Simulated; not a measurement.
Molecular dynamics of H₆NOPSi

input.yaml

```yaml
crystal:
  periodic: [false, false, false]
  atoms:
    - { symbol: O, position_ang: [-1.159751, 0.574643, -1.633528] }
    - { symbol: Si, position_ang: [0.303512, 0.082257, -1.027946] }
    - { symbol: "N", position_ang: [0.273186, -0.971877, 0.33996] }
    - { symbol: P, position_ang: [0.128153, -0.523491, 1.996425] }
    - { symbol: H, position_ang: [-1.651717, 1.21922, -1.089635] }
    - { symbol: H, position_ang: [1.101707, 1.266697, -0.555342] }
    - { symbol: H, position_ang: [0.91965, -0.667466, -2.164713] }
    - { symbol: H, position_ang: [0.192369, -1.980388, 0.187641] }
    - { symbol: H, position_ang: [-1.038415, 0.336872, 1.975338] }
    - { symbol: H, position_ang: [1.014506, 0.612431, 1.974801] }
basis:
  gaussian: { orbitals: "6-31G*" }
hamiltonian:
  xc: lda
md:
  timestep: 1.0
  n_steps: 150
  ensemble: nvt_nose_hoover
  temperature: 700.0
  initial_velocities: maxwell_boltzmann
  seed: 109086
  nose_hoover: { tau: 3.0, chain_length: 1 }
scf:
  lower_state_search: "off"
```

Run as:

```bash
$ dft run input.yaml --threads 1 --pin off --max-ram 2048MiB --backend cpu --events-out ev --progress --plain --runs-dir out
```

It starts from a relaxed structure.

Output, in part (one step line in 6, the closing report, with atoms numbered from 0):

```
md step     0: t =     0.00 fs  T =   700.0 K  F+E_penalty+E_count = -20707.45470929 eV  E_kin = 0.723856 eV  conserved = -20706.73085330 eV  (18 SCF iters)
md step     6: t =     6.00 fs  T =   625.9 K  F+E_penalty+E_count = -20707.02250950 eV  E_kin = 0.647203 eV  conserved = -20706.72154488 eV  (20 SCF iters)
md step    12: t =    12.00 fs  T =   832.9 K  F+E_penalty+E_count = -20706.48559250 eV  E_kin = 0.861322 eV  conserved = -20706.70954066 eV  (20 SCF iters)
md step    18: t =    18.00 fs  T =   485.9 K  F+E_penalty+E_count = -20706.90044949 eV  E_kin = 0.502470 eV  conserved = -20706.72205232 eV  (20 SCF iters)
md step    24: t =    24.00 fs  T =   693.1 K  F+E_penalty+E_count = -20707.10755594 eV  E_kin = 0.716721 eV  conserved = -20706.72333109 eV  (20 SCF iters)
md step    30: t =    30.00 fs  T =   733.1 K  F+E_penalty+E_count = -20706.81891378 eV  E_kin = 0.758098 eV  conserved = -20706.72303628 eV  (20 SCF iters)
md step    36: t =    36.00 fs  T =  1005.0 K  F+E_penalty+E_count = -20706.59132986 eV  E_kin = 1.039232 eV  conserved = -20706.72048379 eV  (21 SCF iters)
md step    42: t =    42.00 fs  T =   460.7 K  F+E_penalty+E_count = -20706.44655617 eV  E_kin = 0.476378 eV  conserved = -20706.71779408 eV  (21 SCF iters)
md step    48: t =    48.00 fs  T =   755.0 K  F+E_penalty+E_count = -20706.49644258 eV  E_kin = 0.780776 eV  conserved = -20706.71835665 eV  (21 SCF iters)
md step    54: t =    54.00 fs  T =   556.5 K  F+E_penalty+E_count = -20706.52641193 eV  E_kin = 0.575445 eV  conserved = -20706.71760326 eV  (21 SCF iters)
md step    60: t =    60.00 fs  T =   809.3 K  F+E_penalty+E_count = -20706.60689887 eV  E_kin = 0.836833 eV  conserved = -20706.71834556 eV  (21 SCF iters)
md step    66: t =    66.00 fs  T =   704.0 K  F+E_penalty+E_count = -20706.63422572 eV  E_kin = 0.728032 eV  conserved = -20706.72658759 eV  (21 SCF iters)
md step    72: t =    72.00 fs  T =   670.7 K  F+E_penalty+E_count = -20706.35537060 eV  E_kin = 0.693595 eV  conserved = -20706.71835558 eV  (21 SCF iters)
md step    78: t =    78.00 fs  T =   575.4 K  F+E_penalty+E_count = -20706.22854477 eV  E_kin = 0.594993 eV  conserved = -20706.70914622 eV  (20 SCF iters)
md step    84: t =    84.00 fs  T =   462.8 K  F+E_penalty+E_count = -20706.56827970 eV  E_kin = 0.478539 eV  conserved = -20706.72446349 eV  (20 SCF iters)
md step    90: t =    90.00 fs  T =  1034.9 K  F+E_penalty+E_count = -20706.53548168 eV  E_kin = 1.070173 eV  conserved = -20706.71567632 eV  (21 SCF iters)
md step    96: t =    96.00 fs  T =   617.2 K  F+E_penalty+E_count = -20706.25757808 eV  E_kin = 0.638207 eV  conserved = -20706.71576775 eV  (21 SCF iters)
md step   102: t =   102.00 fs  T =   925.6 K  F+E_penalty+E_count = -20706.26090737 eV  E_kin = 0.957107 eV  conserved = -20706.71359543 eV  (20 SCF iters)
md step   108: t =   108.00 fs  T =   429.2 K  F+E_penalty+E_count = -20706.58047905 eV  E_kin = 0.443780 eV  conserved = -20706.71479635 eV  (20 SCF iters)
md step   114: t =   114.00 fs  T =   762.4 K  F+E_penalty+E_count = -20706.86164991 eV  E_kin = 0.788404 eV  conserved = -20706.72269934 eV  (20 SCF iters)
md step   120: t =   120.00 fs  T =   668.0 K  F+E_penalty+E_count = -20706.59341046 eV  E_kin = 0.690780 eV  conserved = -20706.71674833 eV  (20 SCF iters)
md step   126: t =   126.00 fs  T =  1011.6 K  F+E_penalty+E_count = -20706.36500291 eV  E_kin = 1.046084 eV  conserved = -20706.70480498 eV  (20 SCF iters)
md step   132: t =   132.00 fs  T =   441.6 K  F+E_penalty+E_count = -20706.54815540 eV  E_kin = 0.456668 eV  conserved = -20706.72010336 eV  (20 SCF iters)
md step   138: t =   138.00 fs  T =   693.2 K  F+E_penalty+E_count = -20706.52866615 eV  E_kin = 0.716799 eV  conserved = -20706.71665111 eV  (21 SCF iters)
md step   144: t =   144.00 fs  T =   756.1 K  F+E_penalty+E_count = -20706.46614361 eV  E_kin = 0.781876 eV  conserved = -20706.71492420 eV  (21 SCF iters)
md step   150: t =   150.00 fs  T =   724.8 K  F+E_penalty+E_count = -20706.56705695 eV  E_kin = 0.749469 eV  conserved = -20706.72300572 eV  (20 SCF iters)
Total energy: -20706.56709130 eV, -760.9523051899 hartree
Atom 0 at    -0.995405     0.294852    -1.912220 Å, force    -0.544935     0.768541     0.695721 eV/Å
Atom 1 at     0.374936     0.212552    -0.911069 Å, force    -1.674544    -1.522500    -1.951706 eV/Å
Atom 2 at    -0.477802    -0.563892     0.407627 Å, force     1.603751     1.227041     1.681297 eV/Å
Atom 3 at     0.362252    -0.593664     1.960243 Å, force     1.428131     0.563380    -1.166865 eV/Å
Atom 4 at    -1.841207     0.459249    -1.387090 Å, force     1.177605     0.011731    -0.547959 eV/Å
Atom 5 at     1.233827     1.379912    -0.562377 Å, force    -0.251365     0.196999     0.484071 eV/Å
Atom 6 at     1.116879    -0.637462    -1.953120 Å, force     0.289266     0.180512     0.752469 eV/Å
Atom 7 at    -1.026231    -1.364542     0.144105 Å, force    -0.669844    -0.575291    -0.147472 eV/Å
Atom 8 at     0.007831    -1.851306     2.414266 Å, force    -0.367069    -1.016131     0.352479 eV/Å
Atom 9 at    -0.309302     0.099067     3.010807 Å, force    -0.990996     0.165719    -0.152034 eV/Å
Dipole moment:    -0.326378    -0.145568     0.377616 e Å
```

All steps were run. The conserved energy stayed within 2.8 meV per atom of its start (net change 0.78 meV per atom), so the integration is sound. A run of 0.15 ps of so small a system gives no equilibrium averages.

The same pairs are bonded in the first frame and the last. Pairs count as bonded within 1.25 times the sum of covalent radii (0.12 Å more for H–H).

Last frame:

```xyz
10
Properties=species:S:1:pos:R:3
O -0.995 0.295 -1.912
Si 0.375 0.213 -0.911
N -0.478 -0.564 0.408
P 0.362 -0.594 1.960
H -1.841 0.459 -1.387
H 1.234 1.380 -0.562
H 1.117 -0.637 -1.953
H -1.026 -1.365 0.144
H 0.008 -1.851 2.414
H -0.309 0.099 3.011
```

Run time: 77 s on 1 thread of AMD EPYC 9R45 (Zen 5), on a shared host, peak memory 0.12 GiB.
